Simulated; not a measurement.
Reactions of `CB[SiH3]`.

Calculated with an electronic-structure code (gas phase, PBE0-D4/def2-TZVP geometries, no zero-point term in ΔE). CBS: MP2 limit from def2 TZ/QZ plus the TZ coupled-cluster correction, frozen cores. This one scheme is used for every species. DFT in def2-TZVPP. B3LYP here is the variant with VWN-RPA as its local correlation; programs differ in this. No spin–orbit coupling; open shells (•) take unrestricted orbitals. For As, Br outer-core shells are correlated without core-valence functions, which leaves a few kJ/mol of doubt a bond. Scalar relativity is left out up to krypton. Each species was taken in one conformer, which may not be the lowest.

| reaction | CCSD(T)/CBS(def2) (kcal/mol) |
| --- | --- |
| `CB[SiH3]` + `[SiH3]`• → `C[B][SiH3]`• + SiH₄ | ? |
| `CB[SiH3]` + `O[AsH2]` → `O[AsH][SiH3]` + `BC` | -9.8 |
| `CB[SiH3]` + `N[SiH3]` → `[SiH3]BN[SiH3]` + CH₄ | -33.6 |
| `CB[SiH3]` + `NCF` → `CBNCF` + SiH₄ | ? |
| `CB[SiH3]` + `N=C=CN` → `N=C=CNB[SiH3]` + CH₄ | -38.9 |
| `CB[SiH3]` + `N[SiH](F)Br` → `F[SiH](Br)N[SiH3]` + `BC` | -17.2 |
| `CB[SiH3]` + CH₃SH → `CSB[SiH3]` + CH₄ | -28.7 |
| `CB[SiH3]` + `OB(O)Br` → `OB(Br)O[SiH3]` + `BC` | -26.1 |
| `CB[SiH3]` + `F[SiH2]N[SiH3]` → `F[SiH2]N([SiH3])[SiH3]` + `BC` | ? |
| `CB[SiH3]` + `O[SiH](O)F` → `CBO[SiH](O)F` + SiH₄ | -38.4 |

Task: Fill in the missing values. (An estimate is asked.)

Result: the program gave: `CB[SiH3]` + `[SiH3]`• → `C[B][SiH3]`• + SiH₄: +8.0 kcal/mol; `CB[SiH3]` + `NCF` → `CBNCF` + SiH₄: -37.5 kcal/mol; `CB[SiH3]` + `F[SiH2]N[SiH3]` → `F[SiH2]N([SiH3])[SiH3]` + `BC`: -17.2 kcal/mol.

Largest T1 diagnostic: 0.016, for `N=C=CNB[SiH3]`.

Wall-clock times of runs on species here (4 to 13 atoms): PBE0-D4/def2-TZVPP single point (24 runs), 0.25 to 4.9 s each on 2 to 4 threads; PBE0-D4/def2-TZVP vibrational analysis (19 runs), 1.7 s to 3.6 min each on 2 to 4 threads, plus one NVIDIA H100 GPU for 2 of the runs. They ran on various AMD EPYC, Arm Neoverse and Intel Xeon processors (where recorded). Some hosts and some GPUs were shared, and the program was a development build.
